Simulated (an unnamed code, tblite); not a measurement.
Removing and adding an electron: trans-MnBr2(acac)2 (C10H14Br2MnO4). The state is a quartet with charge 0. Geometry: PBE-D4/def2-SVP. The unnamed code, gas phase; energy differences of separate SCF runs; the oxidised species is a quintet (the triplet lies 1.21 eV higher at PBE0-D4/def2-TZVP); the reduced species is a quintet (the triplet lies 0.19 eV higher at PBE0-D4/def2-TZVP).

Cartesian coordinates in Å:
```
Mn -0.0028 0.0003 -0.0016
Br 1.4459 0.2279 1.9082
Br -1.4550 -0.2249 -1.9129
O 0.9959 1.3492 -0.9168
C 0.7947 2.6162 -0.9110
C 1.7700 3.4058 -1.7437
C -0.2386 3.2593 -0.2003
C -1.1761 2.5654 0.5909
C -2.2642 3.3020 1.3268
O -1.1934 1.2928 0.7520
H 1.5584 4.4898 -1.7251
H 2.7984 3.2219 -1.3712
H 1.7364 3.0372 -2.7890
H -0.3170 4.3515 -0.2664
H -2.2138 4.3942 1.1693
H -2.1869 3.0782 2.4101
H -3.2504 2.9228 0.9899
O -0.9979 -1.3511 0.9155
C -0.7941 -2.6180 0.9120
C -1.7671 -3.4088 1.7463
C 0.2409 -3.2597 0.2027
C 1.1759 -2.5647 -0.5903
C 2.2631 -3.2994 -1.3293
O 1.1897 -1.2919 -0.7525
H -1.5674 -4.4946 1.7097
H -1.7148 -3.0567 2.7967
H -2.7979 -3.2071 1.3908
H 0.3225 -4.3515 0.2710
H 2.2215 -4.3908 -1.1636
H 3.2499 -2.9111 -1.0046
H 2.1742 -3.0840 -2.4136
```

The xTB rows come from tblite. HSE06 is defined as in plane-wave codes, on full-range PBE exchange. Single mean-field runs in def2-TZVP are fitted with def2-universal-jkfit. The order of the spin states hangs on the level: the triplet lies 0.53 eV below the quintet at PBE-D4/def2-TZVP, but 0.19 eV above it at PBE0-D4/def2-TZVP.

```json
{"level": "GFN1-xTB", "−HOMO (eV)": "–", "vertical IE (eV)": "13.47", "−LUMO (eV)": "–", "vertical EA (eV)": "6.37", "HOMO–LUMO gap (eV)": "–", "IE − EA (eV)": "7.10", "remarks": "–"}
{"level": "GFN2-xTB", "−HOMO (eV)": "–", "vertical IE (eV)": "12.88", "−LUMO (eV)": "–", "vertical EA (eV)": "6.24", "HOMO–LUMO gap (eV)": "–", "IE − EA (eV)": "6.65", "remarks": "–"}
{"level": "PBE-D4/def2-TZVP", "−HOMO (eV)": "5.80", "vertical IE (eV)": "–", "−LUMO (eV)": "3.95", "vertical EA (eV)": "1.75", "HOMO–LUMO gap (eV)": "1.86", "IE − EA (eV)": "–", "remarks": "HOMO above zero (-1 quintet), lower spin may lie lower (-1 quintet)"}
{"level": "r2SCAN-D4/def2-TZVP", "−HOMO (eV)": "6.06", "vertical IE (eV)": "–", "−LUMO (eV)": "4.22", "vertical EA (eV)": "2.11", "HOMO–LUMO gap (eV)": "1.84", "IE − EA (eV)": "–", "remarks": "HOMO above zero (-1 quintet)"}
{"level": "PBE0-D4/def2-TZVP", "−HOMO (eV)": "6.97", "vertical IE (eV)": "8.35", "−LUMO (eV)": "3.85", "vertical EA (eV)": "2.69", "HOMO–LUMO gap (eV)": "3.13", "IE − EA (eV)": "5.66", "remarks": "spin-contaminated (⟨S²⟩ 3.91) (quartet), spin-contaminated (⟨S²⟩ 6.13) (+1 quintet)"}
{"level": "HSE06-D4/def2-TZVP", "−HOMO (eV)": "6.58", "vertical IE (eV)": "–", "−LUMO (eV)": "4.20", "vertical EA (eV)": "2.66", "HOMO–LUMO gap (eV)": "2.38", "IE − EA (eV)": "–", "remarks": "spin-contaminated (⟨S²⟩ 3.92) (quartet)"}
```

Relaxing the reduced species (PBE-D4/def2-SVP) changes its energy by -0.52 eV at PBE-D4/def2-TZVP, so the adiabatic electron affinity to this nearest minimum is 2.28 eV. At PBE0-D4/def2-TZVP it is 3.20 eV.  Run but left out: PBE-D4/def2-TZVP, r2SCAN-D4/def2-TZVP (charge +1 quintet: an occupied level 0.04 to 0.09 eV above an empty one); BHLYP-D4/def2-TZVP, PBE-QIDH/def2-TZVP (quartet: ⟨S²⟩ 4.05 to 4.23, where a pure state has 3.75).   A HOMO above zero means that the electron is unbound at that level or that self-interaction error raises the level; the energy of removing that electron tells which. HOMO and LUMO are the levels of the spin that leaves or enters (xTB has no such levels and no spin-polarisation term). Other spin states of the ions may lie lower, which would lower the ionisation energy or raise the affinity. Raw xTB energy differences between charge states are shifted by several eV; the methods need an empirical correction for them. Sets without diffuse functions give affinities that are too small.

Time and hardware (inputs of 31 atoms): PBE-D4/def2-TZVP single point in the unnamed code (3 runs), 8.5 to 19 s each on one NVIDIA H100 GPU, with 2 threads; PBE0-D4/def2-TZVP single point in the unnamed code (3 runs), 15 to 22 s each on one NVIDIA H100 GPU, with 2 threads; r2SCAN-D4/def2-TZVP single point in the unnamed code (2 runs), 14 to 28 s each on one NVIDIA H100 GPU, with 2 threads. The hosts and some GPUs were shared, so the times are rough. The unnamed code was a development build.
